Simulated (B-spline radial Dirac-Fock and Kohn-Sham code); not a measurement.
Method: relativistic Hartree-Fock (Dirac-Fock) wave functions, averaged over the configuration. Computed with a radial finite-basis atomic code.

**Question.** This computed X-ray form factor belongs to an atom or ion in its tabulated ground configuration. Which?

```
sin θ/λ (Å⁻¹)      f₀
          0.1  44.212
         0.15  42.193
          0.2  39.710
          0.3  34.274
         0.35  31.680
         0.45  27.215
          0.7  20.376
          1.1  14.851
          2.5   5.578
```

**Answer.** In³⁺, with 46 electrons in [Kr] 4d10. f₀ tends to the number of electrons as s goes to zero, which the first rows give only roughly, and the rate of fall reflects the nuclear charge, 49.

**Question.** This computed X-ray form factor belongs to an atom or ion in its tabulated ground configuration. Which?

| sin θ/λ (Å⁻¹) | f₀ |
| --- | --- |
| 0.08 | 55.826 |
| 0.1 | 55.729 |
| 0.13 | 55.543 |
| 0.54 | 48.828 |
| 0.63 | 46.578 |
| 0.86 | 40.298 |
| 1 | 36.419 |
| 1.16 | 32.216 |
| 1.85 | 19.676 |

**Answer.** Pu³⁸⁺, with 56 electrons in [Kr] 4d10 4f10. f₀ tends to the number of electrons as s goes to zero, which the first rows give only roughly, and the rate of fall reflects the nuclear charge, 94.
